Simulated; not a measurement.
Calculated with an electronic-structure code (gas phase, PBE0-D4/def2-TZVP geometries, no zero-point term in ΔE). CBS: MP2 limit from def2 TZ/QZ plus the TZ coupled-cluster correction, frozen cores. This one scheme is used for every species. DFT in def2-TZVPP. One conformer a species, not always the lowest.

Reaction (substitution at a C–B bond): `CB1CS1` + `O[SiH](S)S` → `CS[SiH](O)S` + `B1CS1`

(1) Is it downhill or uphill in electronic energy at CCSD(T)/CBS, and by how much? (Best estimate.)

(2) What do these levels give: PBE0-D4, ωB97X-V, r2SCAN, SCS-MP2/def2-TZVPP, CCSD(T)/def2-TZVPP, MP2/def2-QZVPP? (An estimate is asked.)

Largest T1 diagnostic among the species: 0.016.

## Answers

(1) Computed: Uphill: ΔE = +62.2 kJ/mol.

(2) The calculation gave: PBE0-D4 65.8, ωB97X-V 62.8, r2SCAN 67.0, SCS-MP2/def2-TZVPP 62.6, CCSD(T)/def2-TZVPP 64.7, MP2/def2-QZVPP 63.4 kJ/mol.

Wall-clock time of a run on species here: CCSD(T)/def2-QZVPP single point, 8.2 min. It ran on 2 threads of Arm Neoverse V1. Shared host; development build.
